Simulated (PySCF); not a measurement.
Isomers of C5H9O2 (doublet state), one GFN2-xTB conformer each. Single-point energies are computed at B3LYP/pcH-1 (PySCF, gas phase, no added dispersion term), electronic only. GFN2-xTB treats the open shell by occupation alone, and not every SCF solution was tested for stability.

| SMILES | GFN2-xTB relative energy (kJ/mol) |
| --- | --- |
| [CH2]OC1(CO)CC1 | 190.3 |
| COC/[C]=C\CO | 245.6 |
| COC1([CH]O)CC1 | 158.0 |
| COC(=O)[C](C)C | 0.0 |
| [CH2][C@H](C)OC(C)=O | 73.4 |

Conformers: `[CH2:1][O:2][C:3]1([CH2:4][OH:5])[CH2:6][CH2:7]1` (doublet state) with H–C1–O2–C3 -23° and -177°, C1–O2–C3–C4 -77°, O2–C3–C4–O5 -66°, C3–C4–O5–H 49°; `[CH3:1][O:2][CH2:3]/[C:4]=[CH:5]\[CH2:6][OH:7]` (doublet state) with C1–O2–C3–C4 180°, O2–C3–C4–C5 30°, C4–C5–C6–O7 20°, C5–C6–O7–H -50°; `[CH3:1][O:2][C:3]1([CH:4][OH:5])[CH2:6][CH2:7]1` (doublet state) with C1–O2–C3–C4 -82°, O2–C3–C4–O5 -21°, C3–C4–O5–H 4°; `[CH3:1][O:2][C:3](=[O:4])[C:5]([CH3:6])[CH3:7]` (doublet state) with C1–O2–C3–O4 0°; `[CH2:1][C@H:2]([CH3:3])[O:4][C:5]([CH3:6])=[O:7]` (doublet state) with H–C1–C2–C3 -20° and 157°, C1–C2–O4–C5 -144°, C2–O4–C5–C6 -178°.

Q: What does B3LYP/pcH-1 give for the same structures?

A: 
```tsv
SMILES	B3LYP/pcH-1 E (Eh)	B3LYP/pcH-1 (kJ/mol)	GFN2-xTB (kJ/mol)	point group
COC(=O)[C](C)C	-346.39907	0.0	0.0	–
[CH2][C@H](C)OC(C)=O	-346.38170	45.6	73.4	C1
COC1([CH]O)CC1	-346.31530	219.9	158.0	C1
[CH2]OC1(CO)CC1	-346.30910	236.2	190.3	C1
COC/[C]=C\CO	-346.29981	260.6	245.6	C1
```

Both levels put the same isomer lowest; measured from each level's own lowest isomer, the values differ by up to 61.9 kJ/mol (COC1([CH]O)CC1: 158.0 against 219.9). As drawn, the highest has an O–H bond, which the lowest lacks. Neighbours under 21 kJ/mol apart (COC1([CH]O)CC1 and [CH2]OC1(CO)CC1) can change places with a better method, another conformer or zero-point energy.

Time and hardware: 5 timed runs behind this (inputs of 16 atoms) needed 50 to 76 s of wall time each (median 59 s), on one thread of Arm Neoverse V1 or Arm Neoverse V2 (where recorded). Some hosts were shared with other jobs, which can slow a run.
